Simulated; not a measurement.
In(SeMe2)Cl3 (C2H6Cl3InSe). Total charge 0; triplet. Geometry B3LYP-D4/def2-SVP, that of the neutral singlet; atoms count from 1.

```xyz
13

In    1.011   -0.532    1.807
Se    0.839    0.331   -0.819
C    -0.523    1.708   -0.495
C    -0.345   -1.139   -1.364
H    -1.274    1.307    0.198
H    -0.967    2.001   -1.455
H    -0.002    2.560   -0.039
H    -1.149   -1.237   -0.624
H    -0.736   -0.931   -2.368
H     0.275   -2.045   -1.369
Cl    2.142    1.247    2.873
Cl    2.077   -2.618    1.464
Cl   -1.346   -0.652    2.193
```

In the def2 sets In takes a core potential; there is no spin–orbit coupling. At PBE0-D4/def2-TZVP a singlet of charge 0 lies 4.73 eV below the triplet at the same geometry.

Estimate the Mulliken populations from the PBE0/def2-TZVP orbitals of the program.


```
atom  charge (e)  spin (α − β)
 In1        0.47          0.60
 Se2        0.34          0.66
  C3       -0.39         -0.04
  C4       -0.40         -0.04
  H5        0.19          0.02
  H6        0.17          0.02
  H7        0.18          0.00
  H8        0.19          0.02
  H9        0.17          0.02
 H10        0.19          0.00
Cl11       -0.35          0.29
Cl12       -0.36          0.28
Cl13       -0.41          0.19
```
Mulliken values depend strongly on the basis.

Where does the spin sit?

Summed by element: In 0.60, Se 0.66, C -0.09, H 0.07, Cl 0.75, of 2 unpaired in all. Largest on single atoms: Se2 0.66, In1 0.60, Cl11 0.29.

And the Mayer bond orders between heavy atoms (over 0.3)?

In1–Cl11 0.73 (2.36 Å); In1–Cl12 0.72 (2.37 Å); In1–Cl13 0.72 (2.39 Å); Se2–C3 1.00 (1.96 Å); Se2–C4 1.00 (1.96 Å).
